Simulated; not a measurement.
[Cr(NCO)4]2- (CrC4N4O4²⁻). Total charge -2; quintet. Geometry PBE-D4/def2-SVP; atoms count from 1.

Cartesian coordinates in Å:
```
Cr 0.013 0.005 -0.009
N 1.441 -0.036 -1.419
C 2.297 -0.082 -2.260
O 3.166 -0.124 -3.115
N 0.542 -1.839 0.581
C 0.835 -2.946 0.943
O 1.138 -4.070 1.308
N -1.418 0.044 1.398
C -2.280 0.067 2.234
O -3.156 0.089 3.082
N -0.516 1.851 -0.594
C -0.859 2.958 -0.910
O -1.203 4.082 -1.238
```

A multiply charged anion in the gas phase is held together partly by the finite basis. The highest occupied level of the charge -2 quintet lies above zero (up to 0.76 eV). It is a level of α spin, whose loss leaves a quartet; that state wasn't run at this geometry and level. The electron is either unbound and held by the finite basis, or the level is raised by self-interaction error.

Problem. Estimate the Mulliken populations from the PBE0/def2-TZVPD orbitals of the program.

Solution. 
```
atom  charge (e)  spin (α − β)  d electrons
 Cr1        0.61          4.27         4.73
  N2       -0.21         -0.16            –
  C3        0.18          0.06            –
  O4       -0.62          0.03            –
  N5       -0.21         -0.16            –
  C6        0.18          0.06            –
  O7       -0.62          0.03            –
  N8       -0.22         -0.16            –
  C9        0.18          0.06            –
 O10       -0.62          0.03            –
 N11       -0.21         -0.16            –
 C12        0.18          0.06            –
 O13       -0.62          0.03            –
```
Mulliken values and Mayer orders depend strongly on the basis. With diffuse functions, as here, like atoms can get unlike values, and bond orders can come out too low or too high.

Problem. Where does the spin sit?

Solution. Summed by element: Cr 4.27, N -0.64, C 0.26, O 0.11, of 4 unpaired in all. Largest on single atoms: Cr1 4.27, N11 -0.16, N5 -0.16.

Problem. And the Mayer bond orders between bonded heavy atoms (over 0.3)?

Solution. Cr1–N2 0.47 (2.01 Å); Cr1–N5 0.47 (2.01 Å); Cr1–N8 0.48 (2.01 Å); Cr1–N11 0.47 (2.01 Å); N2–C3 2.34 (1.20 Å); C3–O4 1.44 (1.22 Å); N5–C6 2.34 (1.20 Å); C6–O7 1.44 (1.22 Å); N8–C9 2.34 (1.20 Å); C9–O10 1.44 (1.22 Å); N11–C12 2.34 (1.20 Å); C12–O13 1.44 (1.22 Å). Values over 0.3 also appear between atoms too far apart for a bond (N2–O4 0.31 at 2.42 Å; N5–O7 0.31 at 2.42 Å; N8–O10 0.31 at 2.42 Å; N11–O13 0.31 at 2.42 Å); they arise where an orbital or an unpaired electron spreads over both atoms.
